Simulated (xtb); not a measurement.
Input for xtb:
```
$ xtb mol.xyz --gfn 2 --uhf 1 --json

# file mol.xyz
9

C      1.16525674    -0.54297502     0.90922291
S      0.14934259    -0.10289399    -0.41483636
C     -1.50488595    -0.46057734     0.37933940
O      0.22105396     1.34343173    -0.60477129
H      1.27605910    -1.59816656     1.08077406
H      2.01109037     0.08626435     1.11641323
H     -1.61679546     0.18611660     1.24121374
H     -1.51950128    -1.50492909     0.66386570
H     -2.27099045    -0.24912121    -0.35808836
```

**Question.** Give the partial charges in atom order at the level GFN2-xTB run with xtb.

**Answer.** C1 -0.16, S2 0.42, C3 -0.13, O4 -0.47, H5 0.05, H6 0.07, H7 0.08, H8 0.07, H9 0.07

**Question.** What total energy does GFN2-xTB give?

**Answer.** -14.0268 Eh

**Question.** Give the dipole moment at the level GFN2-xTB.

**Answer.** 3.69 D
